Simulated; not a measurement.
`[F][SnH]([Cl])[O]C(F)(F)F` → `[F][Sn][Cl]` + `OC(F)(F)F`  (stannylene formation by 1,1-elimination)

Gas-phase electronic energies from the program, PBE0-D4/def2-TZVP geometries. CCSD(T)/CBS is the MP2 limit (def2-TZVPP, def2-QZVPP) plus CCSD(T) − MP2 in def2-TZVPP, frozen cores. DFT in def2-TZVPP. B3LYP here is the variant with VWN-RPA as its local correlation; programs differ in this. Elements past krypton have def2 core potentials. For Sn outer-core shells are correlated without core-valence functions, which leaves a few kJ/mol of doubt a bond. Each species was taken in one conformer, which may not be the lowest.

`[F][SnH]([Cl])[O]C(F)(F)F`:

```xyz
9

F     2.007    1.348    0.761
Sn    0.239    1.472    0.089
Cl    0.392    1.542   -2.186
O    -0.648   -0.197    0.643
C    -0.413   -1.390    0.111
F    -1.250   -1.663   -0.896
F     0.837   -1.488   -0.385
F    -0.560   -2.344    1.025
H    -0.605    2.721    0.837
```

`[F][Sn][Cl]`:

```xyz
3

F     1.039    0.887    0.814
Sn    0.576   -0.756   -0.099
Cl   -1.615   -0.131   -0.715
```

`OC(F)(F)F`:

Z-matrix (Å, degrees):
```
C
F 1 1.340
F 1 1.319 2 108.6
O 1 1.341 2 112.3 3 -120.0
F 1 1.340 2 106.5 3 116.8
H 4 0.964 1 109.1 2 -59.9
```

| level | ΔE (kcal/mol) | difference from CCSD(T)/CBS |
| --- | --- | --- |
| PBE-D4 | -9.8 | -5.8 |
| PBE0-D4 | -6.4 | -2.4 |
| B2PLYP | -9.8 | -5.8 |
| PBE | -12.4 | -8.4 |
| B3LYP | -14.3 | -10.3 |
| HF/def2-TZVPP | -5.9 | -1.9 |
| CCSD/def2-TZVPP | -4.4 | -0.4 |
| SCS-MP2/def2-QZVPP | -5.7 | -1.7 |
| HF/CBS(def2) | -5.4 | -1.4 |
| CCSD/CBS(def2) | -4.9 | -0.9 |
| CCSD(T)/CBS | -4.0 | 0 |

Largest T1 diagnostic among the species: 0.016.

From PBE to PBE0 (25 % exact exchange), in def2-TZVPP and without D4, ΔE moves by +3.7 kcal/mol. The D4 term adds +4.0 kcal/mol with B3LYP and +2.3 kcal/mol with PBE0; it sums over pairs of atoms, weighted by their polarisabilities, and B3LYP, whose exchange is more repulsive, gets the larger term. In def2-TZVPP, CCSD(T) changes the Hartree–Fock value by +2.5 kcal/mol (the triples alone add +1.0 kcal/mol) and MP2 changes it by +0.8 kcal/mol.

CCSD(T)/CBS has its own doubt, a few kJ/mol and more with outer-core shells, so smaller differences from it don't rank the levels.

Wall-clock times of runs on species here (3 to 9 atoms): PBE-D4/def2-TZVPP single point (3 runs), 1.1 to 3.3 s each on 2 threads, plus one NVIDIA H100 GPU for one of the runs; MP2/def2-QZVPP single point (3 runs), 4.9 to 11 s each on 2 threads, plus one NVIDIA H100 GPU for one of the runs; CCSD(T)/def2-TZVPP single point (3 runs), 7 to 26 s each on 2 threads, plus one NVIDIA H100 GPU for one of the runs; PBE0-D4/def2-TZVP vibrational analysis (2 runs), 23 to 60 s each on 2 threads. The processor was AMD EPYC 7R13 (where recorded). Some hosts and some GPUs were shared, and the program was a development build.
